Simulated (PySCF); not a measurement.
# Deuteron quadrupole couplings in `COC(=O)c1cnccp1`

Compound: C₆H₆NO₂P.
Geometry (GFN2-xTB, Å), atoms numbered from 1 in this order:
```
atom  x, y, z in Å
C1     3.1679    0.7996   -0.0444
O2     1.7560    0.7441   -0.1531
C3     1.1624   -0.3851    0.2729
O4     1.7558   -1.3269    0.7310
C5    -0.2946   -0.2708    0.0868
C6    -1.1220   -1.3233    0.4586
N7    -2.4334   -1.3645    0.3540
C8    -3.0929   -0.3315   -0.1486
C9    -2.5546    0.8555   -0.6051
P10   -0.8560    1.2307   -0.6062
H11    3.4703    0.6945    0.9997
H12    3.4670    1.7690   -0.4342
H13    3.6228   -0.0057   -0.6251
H14   -0.6583   -2.2092    0.8796
H15   -4.1681   -0.4762   -0.1874
H16   -3.2298    1.6087   -0.9900
```

Level: PBE0/pcSseg-1 (PySCF, non-relativistic); Q(2H) = 0.00286 b; rigid geometry, the same for H and D, with no vibrational averaging.

Problem. Rank these positions by the coupling χzz of a deuteron there, largest first.
A. H11 (methyl hydrogen)
B. H15 (aromatic hydrogen)
C. H16 (aromatic hydrogen)

Solution. C (217 kHz), B (208 kHz), A (198 kHz).

Problem. What are Vzz, η and χzz (234.96 MHz × Q × Vzz) at all hydrogens?

Solution. 
```json
{"atom": "H11", "bonded to": "C1", "bond length (Å)": "1.092", "Vzz (au)": "0.2952", "η": "0.10", "χzz (kHz)": "198"}
{"atom": "H12", "bonded to": "C1", "bond length (Å)": "1.087", "Vzz (au)": "0.3063", "η": "0.08", "χzz (kHz)": "206"}
{"atom": "H13", "bonded to": "C1", "bond length (Å)": "1.092", "Vzz (au)": "0.2952", "η": "0.10", "χzz (kHz)": "198"}
{"atom": "H14", "bonded to": "C6", "bond length (Å)": "1.085", "Vzz (au)": "0.3061", "η": "0.03", "χzz (kHz)": "206"}
{"atom": "H15", "bonded to": "C8", "bond length (Å)": "1.086", "Vzz (au)": "0.3103", "η": "0.05", "χzz (kHz)": "208"}
{"atom": "H16", "bonded to": "C9", "bond length (Å)": "1.082", "Vzz (au)": "0.3236", "η": "0.06", "χzz (kHz)": "217"}
```

Problem. How does χzz go with the bond length over the 6 C–H bonds?

Solution. A straight-line fit has a slope of -17.0 kHz for each 0.01 Å, with a correlation coefficient of -0.94, over lengths from 1.082 to 1.092 Å. The longer bonds have the smaller couplings here.

Geometry: GFN2-xTB, one conformer, isolated molecule. GFN2-xTB bond lengths can be off by several hundredths of an ångström, more for odd bonds, and the gradients follow them. With a basis this small, the couplings can be 20 % off.

Run time: the PBE0/pcSseg-1 NMR shielding run behind this (16 atoms in its input) took 2.1 min on one thread (processor not recorded).
